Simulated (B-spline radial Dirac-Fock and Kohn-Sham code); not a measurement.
## Photoelectron lines of Bk⁵⁺ at 244 eV

System: Bk⁵⁺ in the configuration [Rn] 5f6.

Model: the independent-particle Dirac-Slater model, thresholds from Dirac-Fock. Program: a radial finite-basis atomic code. The asymmetry parameter β is from the dipole term alone. Kinetic energies are from the vacuum level. Open shells are spread statistically over j, without multiplet splitting.

The last column is dσ/dΩ = σ/(4π) · [1 + β P₂(cos θ)] at θ = 90° from the polarisation vector of linearly polarised light.

```
  subshell  electrons  binding (eV)  kinetic (eV)  σ (kb)      β  dσ/dΩ (kb/sr)
O4 (5d3/2)          4         206.8         37.18     218   1.32           5.89
O5 (5d5/2)          6         194.9         49.10     248   0.89           10.9
O6 (5f5/2)       2.57         71.58         172.4    19.6  -0.41           1.88
O7 (5f7/2)       3.43         69.87         174.1    29.6  -0.80           3.31
   P1 (6s)          2         123.6         120.4    30.9   0.33           2.06
P2 (6p1/2)          2         96.64         147.4    38.2   0.49           2.29
P3 (6p3/2)          4         81.02         163.0    84.7  -0.24           7.54
```

Branching ratios of the spin-orbit partners (statistical value in brackets): 5d 1.14 (1.50), 5f 1.51 (1.33), 6p 2.22 (2.00).

Run: 9.1 s of CPU time on 1 thread of Neoverse-V1 (shared host), peak memory 0.44 GiB.

Values without a named source are computed, but for edge energies of neutral atoms, which are taken from tables.
